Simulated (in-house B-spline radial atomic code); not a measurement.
Inner levels of hassium as electrons are removed. A shift is the extra binding of the orbital against the neutral atom ([Rn] 5f14 6d3/2(4) 6d5/2(2) 7s2). The density at the nucleus is averaged over the nuclear charge. Computed with a radial B-spline atomic code at the basis-set limit: Dirac-Hartree-Fock, jj configuration that fills j = l - 1/2 first, finite nuclei.

For ions that NIST doesn't list, the configuration is carried over from the isoelectronic series.

A number in brackets counts the electrons of a j subshell.

```csv
ion,configuration,shift of 3p1/2 (eV),shift of 4d5/2 (eV),shift of 4p3/2 (eV),radius of 3p1/2 (bohr),radius of 4d5/2 (bohr),radius of 4p3/2 (bohr),Σ<r²> (bohr²),change of density at nucleus (bohr⁻³)
Hs37+,[Xe] 4f14 5d3/2(3),1216.23,1159.3,1162.27,0.10559,0.28063,0.27821,6.1469,-781.6
Hs38+,[Xe] 4f14 5d3/2(2),1271.32,1209.95,1212.91,0.10558,0.28028,0.27796,5.7774,820.1
Hs39+,[Xe] 4f14 5d3/2(1),1327.07,1261.11,1264.06,0.10556,0.27992,0.2777,5.4162,2457.9
Hs40+,[Xe] 4f14,1383.48,1312.79,1315.73,0.10554,0.27956,0.27744,5.063,4131.7
Hs41+,[Kr] 4d10 4f14 5s2 5p1/2(2) 5p3/2(3),1441.05,1365.24,1367.59,0.10553,0.27917,0.27752,4.7317,6179.9
Hs42+,[Kr] 4d10 4f14 5s2 5p1/2(2) 5p3/2(2),1499.18,1418.1,1419.88,0.10551,0.27878,0.27729,4.4063,8264.2
Hs43+,[Kr] 4d10 4f14 5s2 5p1/2(2) 5p3/2(1),1557.86,1471.39,1472.57,0.1055,0.27838,0.27706,4.0868,10384.3
Hs44+,[Kr] 4d10 4f14 5s2 5p1/2(2),1617.1,1525.1,1525.67,0.10548,0.27798,0.27682,3.773,12540.7
Hs45+,[Kr] 4d10 4f14 5s2 5p1/2(1),1681.48,1584.17,1584.67,0.10548,0.27746,0.2764,3.5211,6837.4
Hs46+,[Kr] 4d10 4f14 5s2,1746.45,1643.69,1644.11,0.10547,0.27694,0.27599,3.2737,975.1
Hs47+,[Kr] 4d10 4f14 5s1,?,?,?,?,?,?,?,?
Hs48+,[Kr] 4d10 4f14,1879.85,1763.9,1763.67,0.10543,0.27581,0.27501,2.7981,-77850
Hs49+,[Kr] 4d10 4f5/2(6) 4f7/2(7),?,?,?,?,?,?,?,?
Hs50+,[Kr] 4d10 4f5/2(6) 4f7/2(6),2083.16,1923.86,1926.62,0.10539,0.27302,0.27284,2.5915,-73779.1
Hs51+,[Kr] 4d10 4f5/2(6) 4f7/2(5),2186.89,2005.09,2009.28,0.10537,0.27164,0.27176,2.4925,-71653
Hs52+,[Kr] 4d10 4f5/2(6) 4f7/2(4),2291.99,2087.16,2092.73,0.10535,0.27026,0.27067,2.3963,-69466.9
Hs53+,[Kr] 4d10 4f5/2(6) 4f7/2(3),2398.46,2170.07,2176.96,0.10532,0.2689,0.26959,2.3026,-67220
Hs54+,[Kr] 4d10 4f5/2(6) 4f7/2(2),?,?,?,?,?,?,?,?
Hs55+,[Kr] 4d10 4f5/2(6) 4f7/2(1),2615.5,2338.36,2347.74,0.10527,0.26619,0.26743,2.1227,-62545.1
Hs56+,[Kr] 4d10 4f5/2(6),2726.05,2423.74,2434.28,0.10524,0.26485,0.26635,2.0363,-60116.6
Hs57+,[Kr] 4d10 4f5/2(5),2838.04,2513.44,2523.25,0.10519,0.2634,0.26521,1.9539,-57475.9
Hs58+,[Kr] 4d10 4f5/2(4),2951.34,2603.98,2612.98,0.10514,0.26195,0.26409,1.8737,-54771.9
```

Question: Fill in the row of Hs47+.

Answer: shift of 3p1/2 (eV): 1812.88; shift of 4d5/2 (eV): 1703.59; shift of 4p3/2 (eV): 1703.69; radius of 3p1/2 (bohr): 0.10545; radius of 4d5/2 (bohr): 0.27637; radius of 4p3/2 (bohr): 0.2755; Σ<r²> (bohr²): 3.034; change of density at nucleus (bohr⁻³): -38002.6.

Question: Fill in the row of Hs49+.

Answer: shift of 3p1/2 (eV): 1980.81; shift of 4d5/2 (eV): 1843.46; shift of 4p3/2 (eV): 1844.75; radius of 3p1/2 (bohr): 0.10541; radius of 4d5/2 (bohr): 0.27441; radius of 4p3/2 (bohr): 0.27393; Σ<r²> (bohr²): 2.6933; change of density at nucleus (bohr⁻³): -75844.7.

Question: Fill in the row of Hs54+.

Answer: shift of 3p1/2 (eV): 2506.3; shift of 4d5/2 (eV): 2253.8; shift of 4p3/2 (eV): 2261.96; radius of 3p1/2 (bohr): 0.1053; radius of 4d5/2 (bohr): 0.26754; radius of 4p3/2 (bohr): 0.26851; Σ<r²> (bohr²): 2.2114; change of density at nucleus (bohr⁻³): -64912.8.

Time and hardware: 23 timed runs behind this took 0.42 to 2.5 s of wall time each (median 0.78 s), on one thread (processor not recorded).
